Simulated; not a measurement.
O III, 6 electrons, occupied as [He] 2s2 2p2. Calculated with a radial shooting solver on a logarithmic mesh with Libxc functionals: Dirac Kohn-Sham, PBE, spin-unpolarised, spherical densities, finite nucleus; open shells fill j = l - 1/2 first; Fermi nuclear charge, rms radius 2.6991 fm.

X-ray form factor f0, the Fourier transform of the density (f0(0) = 6):

sin(theta)/lambda (1/angstrom)  f0 (electrons)
0.05                                     5.907
0.1                                      5.641
0.15                                     5.243
0.2                                      4.763
0.25                                     4.254
0.3                                      3.760
0.4                                      2.919
0.5                                      2.327
0.6                                      1.949
0.8                                      1.568
1                                        1.379
1.25                                     1.190
1.5                                      1.005
2                                        0.681

Cost: the run behind this needed 0.06 s of wall time on one thread (processor not recorded).
